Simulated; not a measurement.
Reactions of Cl₃H₃Si₂ (`Cl[SiH2][SiH](Cl)Cl`).

Program: an electronic-structure code. Geometries: PBE0-D4/def2-TZVP. ΔE: electronic, gas phase. CCSD(T)/CBS is the MP2 limit (def2-TZVPP, def2-QZVPP) plus CCSD(T) − MP2 in def2-TZVPP, frozen cores. This one scheme is used for every species. Functionals use def2-TZVPP. For Br outer-core shells are correlated without core-valence functions, which leaves a few kJ/mol of doubt a bond. Scalar relativity is left out up to krypton. Each species was taken in one conformer, which may not be the lowest.

```json
{"reaction": "`Cl[SiH2][SiH](Cl)Cl` + HBr → `Cl[SiH2]Br` + dichlorosilane", "PBE0-D4 (kJ/mol)": "-87", "CCSD/CBS(def2) (kJ/mol)": "-101", "CCSD(T)/CBS(def2) (kJ/mol)": "-99"}
{"reaction": "`Cl[SiH2][SiH](Cl)Cl` + `N[SiH3]` → `[SiH3]N[SiH2]Cl` + dichlorosilane", "PBE0-D4 (kJ/mol)": "-65", "CCSD/CBS(def2) (kJ/mol)": "-81", "CCSD(T)/CBS(def2) (kJ/mol)": "-79"}
{"reaction": "`Cl[SiH2][SiH](Cl)Cl` + `C[CH2][Al]([OH])[Cl]` → `CC[SiH](Cl)Cl` + `[OH][Al]([Cl])[SiH2]Cl`", "PBE0-D4 (kJ/mol)": "-23", "CCSD/CBS(def2) (kJ/mol)": "-23", "CCSD(T)/CBS(def2) (kJ/mol)": "-23"}
{"reaction": "`Cl[SiH2][SiH](Cl)Cl` + `N[SiH2]F` → `F[SiH2]N[SiH2]Cl` + dichlorosilane", "PBE0-D4 (kJ/mol)": "-57", "CCSD/CBS(def2) (kJ/mol)": "-74", "CCSD(T)/CBS(def2) (kJ/mol)": "-72"}
{"reaction": "`Cl[SiH2][SiH](Cl)Cl` + `C=CNC` → `C=CN(C)[SiH2]Cl` + dichlorosilane", "PBE0-D4 (kJ/mol)": "-62", "CCSD/CBS(def2) (kJ/mol)": "-80", "CCSD(T)/CBS(def2) (kJ/mol)": "-80"}
{"reaction": "`Cl[SiH2][SiH](Cl)Cl` + `O[SiH2]O` → `O[SiH](O)[SiH](Cl)Cl` + `[SiH3]Cl`", "PBE0-D4 (kJ/mol)": "4", "CCSD/CBS(def2) (kJ/mol)": "5", "CCSD(T)/CBS(def2) (kJ/mol)": "5"}
{"reaction": "`Cl[SiH2][SiH](Cl)Cl` + `C=CF` → `F[SiH](Cl)Cl` + `C=C[SiH2]Cl`", "PBE0-D4 (kJ/mol)": "-203", "CCSD/CBS(def2) (kJ/mol)": "-232", "CCSD(T)/CBS(def2) (kJ/mol)": "-230"}
{"reaction": "`Cl[SiH2][SiH](Cl)Cl` + `NBO` → `O[SiH](Cl)Cl` + `NB[SiH2]Cl`", "PBE0-D4 (kJ/mol)": "23", "CCSD/CBS(def2) (kJ/mol)": "13", "CCSD(T)/CBS(def2) (kJ/mol)": "14"}
{"reaction": "`Cl[SiH2][SiH](Cl)Cl` + acetylene → `C#C[SiH](Cl)Cl` + `[SiH3]Cl`", "PBE0-D4 (kJ/mol)": "-31", "CCSD/CBS(def2) (kJ/mol)": "-42", "CCSD(T)/CBS(def2) (kJ/mol)": "-41"}
{"reaction": "`Cl[SiH2][SiH](Cl)Cl` + `F[SiH](Cl)Cl` → `F[SiH2][SiH](Cl)Cl` + trichlorosilane", "PBE0-D4 (kJ/mol)": "20", "CCSD/CBS(def2) (kJ/mol)": "20", "CCSD(T)/CBS(def2) (kJ/mol)": "20"}
```

Largest T1 diagnostic: 0.013, for `C#C`.

Wall-clock times of runs on species here (2 to 14 atoms): PBE0-D4/def2-TZVPP single point (26 runs), 0.4 to 13 s each on 2 to 4 threads, plus one NVIDIA H100 GPU for one of the runs; MP2/def2-QZVPP single point (19 runs), 3.1 to 39 s each on 2 to 4 threads, plus one NVIDIA H100 GPU for 3 of the runs; PBE0-D4/def2-TZVP relaxation (26 runs), 2.4 s to 1.9 min each on 2 to 4 threads, plus one NVIDIA H100 GPU for 2 of the runs; PBE0-D4/def2-TZVP vibrational analysis (23 runs), 3.5 s to 4.8 min each on 2 to 4 threads, plus one NVIDIA H100 GPU for one of the runs. They ran on various AMD EPYC, Arm Neoverse and Intel Xeon processors (where recorded). Some hosts and some GPUs were shared, and the program was a development build.
